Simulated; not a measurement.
Reactions of BH6NOSi, SMILES `OBN[SiH3]`.

Gas-phase electronic energies from the program, PBE0-D4/def2-TZVP geometries. CCSD(T)/CBS adds triple-zeta CCSD(T) − MP2 to the extrapolated MP2 energy (def2 sets, frozen cores). This one scheme is used for every species, atoms too. Functionals use def2-TZVPP. B3LYP here is the variant with VWN-RPA as its local correlation; programs differ in this. Open shells (•) are unrestricted, without spin–orbit coupling. Spin–orbit coupling would lower the free atoms: a little for B, O, Si. One conformer a species, not always the lowest.

| reaction | B3LYP-D4 (kJ/mol) | HF/CBS(def2) (kJ/mol) | B2PLYP (kJ/mol) |
| --- | --- | --- | --- |
| `OBN[SiH3]` → B• + 6 H• + N• + O• + Si• | 3647 | 2693 | 3607 |
| `OBN[SiH3]` + `BOCO` → `OBOCO` + `BN[SiH3]` | -10 | -10 | -11 |
| `OBN[SiH3]` + `[CH3][AlH2]` → `[CH3][AlH][BH]O` + `N[SiH3]` | 169 | 179 | 169 |
| `OBN[SiH3]` + H₂S → `[SiH3]NBS` + H₂O | 56 | 70 | 56 |

Q: Give the CCSD(T)/CBS values in the same order. (Best estimate.)

A: the program gave: 3635, -10, 165, 49 kJ/mol.

Largest T1 diagnostic: 0.014, for B•.

Wall times of runs on species here (3 to 10 atoms): PBE0-D4/def2-TZVPP single point (10 runs), 0.2 to 4.3 s each; PBE0-D4/def2-TZVP vibrational analysis (9 runs), 0.8 s to 2.9 min each. They ran on 2 to 4 threads of various Arm Neoverse and Intel Xeon processors (where recorded). Some hosts were shared with other jobs. The program was a development build.
